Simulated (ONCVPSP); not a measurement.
Building the ONCV potential for Tl (PBE, fully relativistic).

ONCVPSP 4.0.1 was run on this input:

```
# ATOM AND REFERENCE CONFIGURATION
# atsym  z   nc   nv     iexc    psfile
  Tl 81.00   13    2        4      upf
#
#   n    l    f
    1    0    2.00
    2    0    2.00
    2    1    6.00
    3    0    2.00
    3    1    6.00
    3    2   10.00
    4    0    2.00
    4    1    6.00
    4    2   10.00
    4    3   14.00
    5    0    2.00
    5    1    6.00
    5    2   10.00
    6    0    2.00
    6    1    1.00
#
# PSEUDOPOTENTIAL AND OPTIMIZATION
# lmax
    1
#
#   l,   rc,      ep,       ncon, nbas, qcut
    0    1.60    0.00    4    8    5.00
    1    3.10    0.00    3    6    2.20
#
# LOCAL POTENTIAL
# lloc, lpopt,  rc(5),   dvloc0
    4    1    1.40   -1.00
#
# VANDERBILT-KLEINMAN-BYLANDER PROJECTORs
# l, nproj, debl
    0    1    1.30
    1    3    2.70
#
# MODEL CORE CHARGE
# icmod, fcfact, rcfact
    1    0.30    0.00
#
# LOG DERIVATIVE ANALYSIS
# epsh1, epsh2, depsh
   -2.00    5.00    0.02
#
# OUTPUT GRID
# rlmax, drl
    6.00    0.01
#
# TEST CONFIGURATIONS
# ncnf
    4
# nvcnf
#   n    l    f
    2
    6    0    2.00
    6    1    0.00
#
    2
    6    0    1.00
    6    1    0.00
#
    2
    6    0    2.00
    6    1    0.50
#
    2
    6    0    1.00
    6    1    2.00
#
```

Command:

```bash
oncvpspr.x < Tl.dat > Tl.out
```

The program printed (shortened: citation, most of the input echo, consistency checks and plot data are left out):

```
ONCVPSP  (Optimized Norm-Conservinng Vanderbilt PSeudopotential)
relativistic version 4.0.1

#   n    l    f        energy (Ha)
    1    0    2.00    -3.1417148D+03
    2    0    2.00    -5.5888532D+02
    2    1    6.00    -4.6045451D+02    -5.3637900D+02
    3    0    2.00    -1.3338255D+02
    3    1    6.00    -1.0637627D+02    -1.2325607D+02
    3    2   10.00    -8.6107438D+01    -8.9711239D+01
    4    0    2.00    -2.9767576D+01
    4    1    6.00    -2.1304392D+01    -2.5408064D+01
    4    2   10.00    -1.3436944D+01    -1.4202350D+01
    4    3   14.00    -4.1012779D+00    -4.2702685D+00
    5    0    2.00    -4.7997560D+00
    5    1    6.00    -2.5954840D+00    -3.3383872D+00
    5    2   10.00    -5.3579531D-01    -6.1648038D-01
    6    0    2.00    -3.4989882D-01
    6    1    1.00    -7.7573952D-02    -1.1566164D-01

Reference configufation results
  iterations    25
  all-electron total energy (Ha)   -2.02888594D+04

Begin loop to  construct optimized pseudo wave functions
and semi-local pseudopoentials for all angular momenta

Calculating optimized projector #   1

 for l=   0

    Fraction of norm inside rc  0.130455
    Optimizing pswf for qcut=   4.99 a_B^-1,  ecut=  12.47 Ha

optimize: ERROR ps0norm > uunorm, code will stop
```

The run stopped because the continuity conditions at rc already need more norm inside rc than the all-electron wave has, so norm conservation cannot be met.

The run took about 0.38 s on one core of a shared server CPU.
